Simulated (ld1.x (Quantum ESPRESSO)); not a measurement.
## PBE ultrasoft dataset for copper, scalar-relativistic all-electron reference.

- Element: copper (Cu)
- Generator: ld1.x (Quantum ESPRESSO) 7.5
- Type: ultrasoft
- Functional: PBE
- Relativity: scalar-relativistic
- Frozen core: [Ne] 3s2
- Valence charge: 17
- Reference configuration: 3p6 3d10 4s1 4p0
- Partial waves: 4s (bound): rcut 2.00, rcutus 2.45 bohr; 4s channel at 0.3 Ry: rcut 2.00, rcutus 2.45 bohr; 3p (bound): rcut 1.05, rcutus 1.20 bohr; 4p (bound, empty): rcut 1.05, rcutus 1.20 bohr; 3d (bound): rcut 0.60, rcutus 0.75 bohr; 3d channel at 1.8 Ry: rcut 0.60, rcutus 0.75 bohr
- Local potential: all-electron potential smoothed inside 1.10 bohr (lloc = -1)
- Core correction: Bessel-smoothed model core inside 0.55 bohr
- Augmentation charge: PSQ, inside the norm-conserving radii

What the tests gave:

| Quantity | Value |
| --- | --- |
| Cutoffs needed | 260 Ry and over 300 Ry (the cutoffs (Ry, on a coarse ladder) from which the occupation-weighted sum of valence levels, in a spherical-Bessel basis at the reference potential, stays within 10 and 1 mRy of its value at 400 Ry) |
| Ghost test | ghost state, extra bound levels that the all-electron valence spectrum of the same l lacks: s at -327.8 eV; a true bound ghost makes a file unfit for plane-wave use (spherical-Bessel basis up to 400 Ry, 20 bohr box) |
| Configuration tests | test run stopped at test 2 of 7 (negative rho), 1 before it not solved; not counted: 3p6 3d10 4s0 4p0 (solver errors, printed error -3640 eV) |
| Lowest eigenvalue of the overlap operator | 0.08 (s channel) |
| Density cutoff estimated by the generator | 4365 Ry |

Generation and tests took about 1.4 s on one core of a shared server CPU.
